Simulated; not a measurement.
The curium ion Cm2+ inside a hard spherical wall (all orbitals vanish at R), configuration held at [Rn] 5f8 and not refilled when levels cross. Method: scalar-relativistic Kohn-Sham, r2SCAN, spin-unpolarised, spherical densities, finite nucleus; meta-GGA in the generalised Kohn-Sham scheme; Fermi nuclear charge, rms radius 5.8153 fm; computed with a radial shooting solver on a logarithmic mesh with Libxc functionals. Eigenvalues in eV, with the zero of energy where the potential of the charges vanishes at infinity; a dash marks a level that is unbound or too diffuse for the functional's potential to be trusted. A positive occupied level is held by the wall or, in an anion where self-interaction has pushed it up, behind a barrier. The pressure on the wall is -dE/dV.

R (bohr)  E (hartree)  kinetic (hartree)    e(5d)    e(6s)    e(6p)    e(5f)  e(7s, empty)  e(6d, empty)  pressure (GPa)
free      -31202.3635          37339.988  -132.24  -67.531  -37.874  -16.573       -14.069       -12.640               0
20        -31202.3635          37339.988  -132.24  -67.531  -37.874  -16.573       -14.069       -12.640        < 0.0001
15        -31202.3635          37339.988  -132.24  -67.531  -37.874  -16.573       -14.069       -12.640        < 0.0001
8         -31202.3635          37339.988  -132.24  -67.529  -37.872  -16.571       -14.029       -12.625         0.00171
6         -31202.3624          37339.999  -132.17  -67.473  -37.824  -16.509       -13.420       -12.392           0.151
5         -31202.3544          37340.068  -131.88  -67.244  -37.623  -16.248       -11.676       -11.686            1.83
4         -31202.2779          37340.673  -130.39  -66.083  -36.506  -14.886        -5.145        -8.870            29.0
3.5       -31202.0837          37342.036  -128.00  -64.245  -34.539  -12.681         3.781        -4.858             128
2.5       -31198.9788          37358.912  -110.32  -49.447  -15.824    4.336        68.393        25.978            3270
2         -31189.3310          37402.156  -83.026  -18.827   25.236   33.481        183.65        85.252           21400

Cost: 10 timed runs behind this took 0.14 to 0.18 s of wall time each (median 0.17 s), on one thread (processor not recorded).
